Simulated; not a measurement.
Species: BF₂, net charge -1, singlet state. 
Structure (B3LYP-D3(BJ)/def2-TZVP minimum search):
SMILES: F[B-]F
```xyz
3

B      0.3184    -0.5604    -0.1431
F      0.2368     0.0722     1.0908
F     -0.4137     0.2392    -1.0114
```
Charge -1, spin multiplicity 1.

Basis-set convergence of Hartree-Fock and MP2 correlation energies (hartree) with the program. Frozen core in correlated methods unless marked; unrestricted references for open shells; no spin-orbit coupling. Non-relativistic.

In all three bases the restricted Hartree-Fock reference is not the lowest determinant (it is unstable towards a spin-unrestricted solution); the HF and MP2 rows are those of the restricted reference. 

| basis | functions | E(HF) | E(corr, MP2) |
|---|---|---|---|
| aug-cc-pVDZ | 69 | -223.63324 | -0.50152 |
| aug-cc-pVTZ | 138 | -223.70159 | -0.62557 |
| aug-cc-pVQZ | 240 | -223.71745 | -0.67234 |

Problem. Extrapolate the correlation energy of the two largest sets (X = 3 and 4) as X^-3.

Solution. E(corr) = (64·(-0.67234) - 27·(-0.62557))/37 = -0.7065 Eh, an estimate of the basis-set limit. The largest set recovers 95.2 % of it.
